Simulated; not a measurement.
Results of a calculation; reference values are marked as such.
Task: Coulomb parameter of the 4d shell of the technetium ion Tc3+ in the model configuration [Kr] 4d2 5p2, as a second difference U = [E(n + 0.5) + E(n - 0.5) - 2 E(n)] / (0.5)^2 with all orbitals relaxed. "Bare": the charge of the atom changes with n. "Screened": the 5p shell takes up the change at fixed total charge, which measures U(4d,4d) + U(5p,5p) - 2 U(4d,5p). Level of theory: scalar-relativistic Kohn-Sham, LDA (Slater exchange, Perdew-Wang correlation), spin-unpolarised, spherical densities, finite nucleus; Fermi nuclear charge, rms radius 4.4112 fm (a radial shooting solver on a logarithmic mesh with Libxc functionals). Estimate both.

Result: U(bare) = 13.899 eV, U(screened by 5p) = 2.820 eV, against the Slater integral F0(4d,4d) = 17.302 eV with frozen orbitals.

Time and hardware: 5 timed runs behind this needed 0.1 s of wall time each, on one thread (processor not recorded).
